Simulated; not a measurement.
Program: an electronic-structure code. Geometries: PBE0-D4/def2-TZVP. ΔE: electronic, gas phase. CCSD(T)/CBS is the MP2 limit (def2-TZVPP, def2-QZVPP) plus CCSD(T) − MP2 in def2-TZVPP, frozen cores. DFT in def2-TZVPP. B3LYP here is the variant with VWN-RPA as its local correlation; programs differ in this. For Ga, Ge outer-core shells are correlated without core-valence functions, which leaves a few kJ/mol of doubt a bond. Scalar relativity is left out up to krypton. One conformer a species, not always the lowest.

`[GaH2][O][GeH3]` + `BOC` → `BO[CH2][GeH3]` + `[OH][GaH2]`  (formal exchange of groups at a Ge–O bond)

`[GaH2][O][GeH3]`:

```xyz
8

Ga   -1.251   -1.310   -0.292
O    -0.716    0.319    0.192
Ge    0.893    1.052    0.247
H    -2.788   -1.537   -0.185
H    -0.139   -2.307   -0.760
H     1.950    0.030   -0.225
H     1.169    1.473    1.701
H     0.883    2.280   -0.679
```

`BOC`:

Cartesian coordinates in Å:
```
B -0.025 -1.228 0.559
O 0.286 0.069 0.671
C 0.053 0.995 -0.371
H -0.521 -1.646 -0.455
H 0.215 -1.926 1.501
H -0.401 0.509 -1.239
H -0.610 1.780 -0.004
H 1.003 1.447 -0.661
```

`BO[CH2][GeH3]`:

Cartesian coordinates in Å:
```
B 1.854 0.876 0.504
O 1.140 -0.241 0.308
C 0.128 -0.330 -0.684
Ge -1.640 -0.550 0.166
H 1.661 1.845 -0.183
H 2.671 0.846 1.377
H 0.130 0.560 -1.320
H 0.341 -1.201 -1.308
H -1.645 -1.814 1.036
H -2.709 -0.672 -0.934
H -1.931 0.681 1.038
```

`[OH][GaH2]`:

Z-matrix (Å, degrees):
```
Ga
O 1 1.788
H 1 1.565 2 117.5
H 1 1.556 2 113.8 3 180.0
H 2 0.959 1 114.1 3 0.0
```

```tsv
level	ΔE (kJ/mol)	difference from CCSD(T)/CBS
PBE-D4	46.4	-7.5
r2SCAN-D4	55.4	1.5
PBE0-D4	50.7	-3.2
B3LYP-D4	57.5	3.6
ωB97X-V	57.6	3.7
ωB97M-V	54.3	0.4
B2PLYP	60.7	6.8
PBE	46.9	-7.0
r2SCAN	55.7	1.8
PBE0	51.1	-2.8
B3LYP	58.2	4.3
HF/def2-TZVPP	78.1	24.2
MP2/def2-TZVPP	58.7	4.8
SCS-MP2/def2-TZVPP	63.9	10.0
CCSD/def2-TZVPP	58.7	4.8
CCSD(T)/def2-TZVPP	57.3	3.4
HF/def2-QZVPP	79.5	25.6
MP2/def2-QZVPP	57.2	3.3
SCS-MP2/def2-QZVPP	62.5	8.6
HF/CBS(def2)	79.7	25.8
MP2/CBS(def2)	55.2	1.3
CCSD/CBS(def2)	55.2	1.3
CCSD(T)/CBS	53.9	0
```

Largest T1 diagnostic among the species: 0.015.

In def2-TZVPP, CCSD(T) changes the Hartree–Fock value by −20.7 kJ/mol (the triples alone add −1.4 kJ/mol) and MP2 changes it by −19.4 kJ/mol. From PBE to PBE0 (25 % exact exchange), in def2-TZVPP and without D4, ΔE moves by +4.2 kJ/mol.

CCSD(T)/CBS has its own doubt, a few kJ/mol and more with outer-core shells, so smaller differences from it don't rank the levels.

Wall times of runs on species here (5 to 11 atoms): PBE-D4/def2-TZVPP single point (4 runs), 0.9 to 2.5 s each on 2 to 4 threads; B3LYP-D4/def2-TZVPP single point (4 runs), 1.2 to 5 s each on 2 to 4 threads; CCSD(T)/def2-QZVPP single point, 4.3 s on one NVIDIA H100 GPU, with 2 threads; wB97M-V/def2-TZVPP single point (4 runs), 3.2 to 13 s each on 2 to 4 threads; PBE0-D4/def2-TZVP relaxation (4 runs), 6 to 37 s each on 2 to 4 threads; PBE0-D4/def2-TZVP vibrational analysis (3 runs), 28 to 75 s each on 2 to 4 threads. They ran on Arm Neoverse V1 or Arm Neoverse V2 (where recorded). Some hosts and some GPUs were shared, so the times are rough. The program was a development build.
